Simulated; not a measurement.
Task: Isoelectronic series with 6 electrons, all held in the configuration [He] 2s2 2p2, which need not be the ground one along the series. All-electron calculation, Dirac Kohn-Sham, PBEsol, spin-unpolarised, spherical densities, finite nucleus; open shells fill j = l - 1/2 first; Fermi nuclear charge, rms radius of each element as measured or else 0.836 A^(1/3) + 0.57 fm. Program: a radial shooting solver on a logarithmic mesh with Libxc functionals. Total energies (hartree) and mean radii <r> (bohr) (* marks an orbital that is empty in some or all of the ions):

ion     E (hartree)   2p3/2*    2p1/2    2s1/2     1s1/2
Fr81+   -12576.1675  0.05728  0.04837  0.05969   0.01477
U86+    -14349.7415  0.05381  0.04426  0.05498   0.01363
No96+   -18486.4327  0.04790  0.03691  0.04665   0.01160
Bh101+  -20910.5257  0.04534  0.03356  0.04290   0.01068
Cn106+  -23628.5825  0.04301  0.03037  0.03937  0.009807
Ts111+  -26703.4142  0.04087  0.02728  0.03601  0.008973

Estimate the row of Bk91+.

Result: E (hartree) -16311.3371; 2p3/2* 0.05070; 2p1/2 0.04046; 2s1/2 0.05066; 1s1/2 0.01258.

Run times: 7 timed runs behind this needed 0.06 s of wall time each, on one thread (processor not recorded).
